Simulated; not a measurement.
All-electron atom: Sm V in [Xe] 4f4. All-electron calculation, scalar-relativistic Kohn-Sham, PBEsol, spin-unpolarised, spherical densities, point nucleus. Program: a radial shooting solver on a logarithmic mesh with Libxc functionals.

Local quantities along the radius. ELF = 1/(1 + alpha^2) is the electron localisation function; alpha = (tau - tau_W)/tau_unif compares the Pauli kinetic energy density with that of the uniform gas. tau is taken from the large components.

r (bohr),ELF,alpha
0.002131,0.999,0.02727
0.002442,0.999,0.02866
0.002797,0.999,0.03045
0.00323,0.999,0.03286
0.003701,0.999,0.03577
0.00424,0.998,0.03949
0.004858,0.998,0.04429
0.00561,0.997,0.05098
0.006428,0.996,0.05941
0.007364,0.995,0.07077
0.008437,0.993,0.08638
0.009744,0.988,0.1098
0.01116,0.980,0.1420
0.01279,0.965,0.1892
0.01465,0.937,0.2599
0.01692,0.877,0.3742
0.01939,0.776,0.5367
0.02221,0.630,0.7661
0.02545,0.475,1.050
0.02939,0.361,1.330
0.03367,0.325,1.440
0.03858,0.361,1.331
0.0442,0.460,1.083
0.05104,0.595,0.8242
0.05848,0.696,0.6603
0.067,0.743,0.5882
0.07676,0.729,0.6098
0.08864,0.637,0.7552
0.1016,0.488,1.025
0.1164,0.363,1.326
0.1333,0.344,1.382
0.154,0.453,1.099
0.1764,0.613,0.7942
0.2021,0.724,0.6182
0.2315,0.747,0.5819
0.2674,0.650,0.7339
0.3063,0.409,1.202
0.3509,0.224,1.859
0.4021,0.264,1.670
0.4643,0.520,0.9616
0.532,0.703,0.6497
0.6095,0.735,0.6012
0.6983,0.656,0.7243
0.8064,0.474,1.054
0.9239,0.320,1.457
1.059,0.306,1.504
1.213,0.444,1.118
1.401,0.638,0.7532
1.605,0.727,0.6124
1.838,0.717,0.6285
2.106,0.611,0.7979
2.432,0.389,1.253
2.787,0.162,2.276
3.193,0.040,4.891
3.658,0.006,12.68
4.224,0.001,43.93
4.84,0.000,183.1

On this mesh the ELF has minima near r = 0.034, 0.13, 0.35, 1.1 bohr, which separate the shells, and maxima near 0.067 (0.74), 0.23 (0.75), 0.61 (0.73), 1.6 (0.73).

The calculation behind this took 0.14 s of wall time on one thread (processor not recorded).
